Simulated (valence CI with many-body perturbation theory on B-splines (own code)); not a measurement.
## Valence orbitals of Th L

Computed by configuration interaction combined with many-body perturbation theory (CI+MBPT): five valence electrons over a frozen Dirac-Fock core [Kr], radial functions for each j: 7 s, 7 p, 8 d, 6 f, 4 g, 1 h, with the one-electron correlation potential Σ1, the two-electron term Σ2, the three-electron term Σ3, Breit, model QED; selected CI, second order for the rest (own B-spline code, finite nucleus).

The last digits are not significant, and no measured levels were compared; by estimate large intervals hold to a few tenths of a per cent, small ones and those within an open d or f shell to about a per cent. The list stops below the first excitations out of the core. Only levels of the ground parity were solved; by the run's estimate the other parity begins above the list, which can be wrong where configurations are misplaced.

These are the spectroscopic orbitals of the CI (the correlating ones are not listed), shaped by the core and the other valence electrons. h is the expectation value of the core's Dirac-Fock operator, without the valence repulsion; Σ1 is computed up to l = 3 at one energy for each symmetry, that of its lowest orbital but kept below the first core excitation, so for empty shells it is not the orbital's own correlation shift; Breit and QED include the response of the core.

```
Orbital  h (hartree)  Σ1 (cm⁻¹)  Breit (cm⁻¹)  QED (cm⁻¹)  ⟨r⟩ (bohr)
  5s1/2      -79.153     -12373         11959        9049      0.5346
  6s1/2      -51.873      -4993          6363        4901      0.8149
  7s1/2      -36.654      -2620          3705        2916       1.157
  5p1/2      -76.496     -12746         18297         866      0.5367
  6p1/2      -50.425      -5286          9962         484      0.8219
  7p1/2      -35.779      -2814          5841         293       1.169
  5p3/2      -72.152     -10503          9653        1415      0.5718
  6p3/2      -48.092      -4576          5388         798      0.8634
  7p3/2      -34.379      -2488          3649         486       1.218
  4d3/2      -113.36     -24834         19483       -1516      0.3170
  5d3/2      -68.126     -12101          8649        -546      0.5649
  6d3/2      -45.885      -5571          4691        -284      0.8700
  4d5/2      -111.34     -23490         12135        -500      0.3242
  5d5/2       -67.21     -11799          5494        -111      0.5735
  6d5/2      -45.383      -5401          3008       -50.2      0.8804
  4f5/2      -101.64     -49369          6672       -1464      0.2941
  5f5/2      -62.999     -11793          3038        -547      0.5565
  4f7/2      -101.04     -41768          2090       -1039      0.2971
  5f7/2      -62.716     -11231          1086        -360      0.5598
  5g7/2      -59.564                    -39.7        -263      0.5171
  5g9/2      -59.459                     -553        -184      0.5188
```

Among the shells of the start configuration 4d5, Σ1 is largest in size for 4d3/2, where it is 0.10 % of h.

Lowest root of each symmetry, sizes in configuration state functions:

| J | Parity | Roots | Reference | Variational | Second order | Change by selected CI (cm⁻¹) | Change by second order (cm⁻¹) |
| --- | --- | --- | --- | --- | --- | --- | --- |
| 1/2 | even | 4 | 77 | 21667 | 181002 | -11110 | -23 |
| 3/2 | even | 7 | 141 | 25694 | 419333 | -9890 | -67 |
| 5/2 | even | 10 | 183 | 27316 | 547223 | -9753 | -107 |
| 7/2 | even | 7 | 192 | 24922 | 536429 | -9671 | -191 |
| 9/2 | even | 5 | 181 | 24743 | 551292 | -10219 | -202 |
| 11/2 | even | 3 | 150 | 25173 | 401249 | -9859 | -68 |
| 13/2 | even | 1 | 112 | 20018 | 402845 | -9936 | -30 |

Cost: the calculation behind this took 4 min of wall time on one thread of Arm Neoverse V1. The host was shared with other jobs.
